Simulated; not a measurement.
All-electron atom: the caesium ion Cs+ in [Kr] 4d10 5s2 5p5.75 6s0.25 (fractional occupations, a model configuration).

Calculated with a radial shooting solver on a logarithmic mesh with Libxc functionals: Dirac Kohn-Sham, PBE, spin-unpolarised, spherical densities, finite nucleus; open shells fill j = l - 1/2 first; Fermi nuclear charge, rms radius 4.8041 fm.

Energy parts (eV):
total: -211969.09
kinetic: 225713.58
electron-nucleus: -515081.03
Hartree: 82636.70
exchange-correlation: -5238.33

Orbitals (lengths in bohr, moments of r in powers of bohr):
| orbital | occ. | eigenvalue (eV) | <r^4> | small-component weight |
|---|---|---|---|---|
| 1s1/2 | 2 | -35775.07 | 2.246e-06 | 4.12e-02 |
| 2s1/2 | 2 | -5615.205 | 0.0003769 | 8.86e-03 |
| 2p1/2 | 2 | -5283.137 | 0.0002392 | 8.90e-03 |
| 2p3/2 | 4 | -4930.871 | 0.0002913 | 8.41e-03 |
| 3s1/2 | 2 | -1172.579 | 0.01584 | 2.66e-03 |
| 3p1/2 | 2 | -1033.839 | 0.01496 | 2.60e-03 |
| 3p3/2 | 4 | -966.3311 | 0.01739 | 2.47e-03 |
| 3d3/2 | 4 | -722.5270 | 0.01380 | 2.35e-03 |
| 3d5/2 | 6 | -708.1954 | 0.01447 | 2.31e-03 |
| 4s1/2 | 2 | -226.5524 | 0.4346 | 7.88e-04 |
| 4p1/2 | 2 | -176.7601 | 0.5273 | 7.25e-04 |
| 4p3/2 | 4 | -162.9901 | 0.6124 | 6.83e-04 |
| 4d3/2 | 4 | -82.0287 | 1.077 | 5.41e-04 |
| 4d5/2 | 6 | -79.7430 | 1.132 | 5.30e-04 |
| 5s1/2 | 2 | -32.9783 | 17.09 | 1.55e-04 |
| 5p1/2 | 2 | -20.7879 | 32.08 | 1.17e-04 |
| 5p3/2 | 3.75 | -19.1079 | 38.42 | 1.07e-04 |
| 6s1/2 | 0.25 | -6.2007 | 947.8 | 2.21e-05 |

The highest occupied level is 6s1/2 at -6.201 eV. The density falls to 0.001 e/bohr^3 at r = 4.15 bohr. Summed over all electrons, <r^2> = 55.42 bohr^2, which gives a Langevin (diamagnetic) susceptibility term of -43.9 x 10^-6 cm^3/mol. The electron density at the nucleus is 2.962e+05 e/bohr^3.

The run behind this took 0.16 s of wall time on one thread (processor not recorded).
